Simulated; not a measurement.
Species: S2+. Configuration: [Ne] 3s2 3p2.

All-electron calculation, scalar-relativistic Kohn-Sham, LDA (Slater exchange, Perdew-Wang correlation), spin-polarised, spherical densities, finite nucleus; open shells are filled with parallel spins first; Fermi nuclear charge, rms radius 3.2611 fm. Program: a radial shooting solver on a logarithmic mesh with Libxc functionals.

Energy parts (eV):
part                      energy
total                 -10792.439
kinetic                10826.295
electron-nucleus      -25428.450
Hartree                 4450.743
exchange-correlation    -641.026

Orbitals (lengths in bohr, moments of r in powers of bohr; <r^-3> diverges for s and p1/2):
[
 {"orbital": "1s up", "occ.": "1", "eigenvalue (eV)": "-2423.633", "<r^2>": "0.01270", "<r^-3>": "-"},
 {"orbital": "1s down", "occ.": "1", "eigenvalue (eV)": "-2423.242", "<r^2>": "0.01270", "<r^-3>": "-"},
 {"orbital": "2s up", "occ.": "1", "eigenvalue (eV)": "-236.5279", "<r^2>": "0.2751", "<r^-3>": "-"},
 {"orbital": "2s down", "occ.": "1", "eigenvalue (eV)": "-236.0881", "<r^2>": "0.2744", "<r^-3>": "-"},
 {"orbital": "2p up", "occ.": "3", "eigenvalue (eV)": "-182.3800", "<r^2>": "0.2453", "<r^-3>": "81.54"},
 {"orbital": "2p down", "occ.": "3", "eigenvalue (eV)": "-181.8344", "<r^2>": "0.2445", "<r^-3>": "81.56"},
 {"orbital": "3s up", "occ.": "1", "eigenvalue (eV)": "-40.3487", "<r^2>": "2.836", "<r^-3>": "-"},
 {"orbital": "3s down", "occ.": "1", "eigenvalue (eV)": "-37.9456", "<r^2>": "2.888", "<r^-3>": "-"},
 {"orbital": "3p up", "occ.": "2", "eigenvalue (eV)": "-28.9694", "<r^2>": "3.565", "<r^-3>": "7.778"},
 {"orbital": "3p down", "occ.": "0", "eigenvalue (eV)": "-26.7049", "<r^2>": "3.714", "<r^-3>": "7.555"}
]

The highest occupied level is 3p up at -28.969 eV. The spin density at the nucleus is -0.1523 e/bohr^3 (1s -0.2302, 2s -0.0251, 3s 0.1031). The electron density at the nucleus is 2935 e/bohr^3 (large components only). For comparison, the ionisation energy in NIST's Atomic Spectra Database is 34.86 eV (semi-empirical). In exact Kohn-Sham theory the highest level is minus the ionisation energy, but local and semilocal functionals leave it too shallow, through self-interaction and a potential that decays too fast; potentials with the right tail come closer. Summed over all electrons, <r^2> = 14.90 bohr^2, which gives a Langevin (diamagnetic) susceptibility term of -11.8 x 10^-6 cm^3/mol.

Cost: the calculation behind this took 0.07 s of wall time on one thread (processor not recorded).
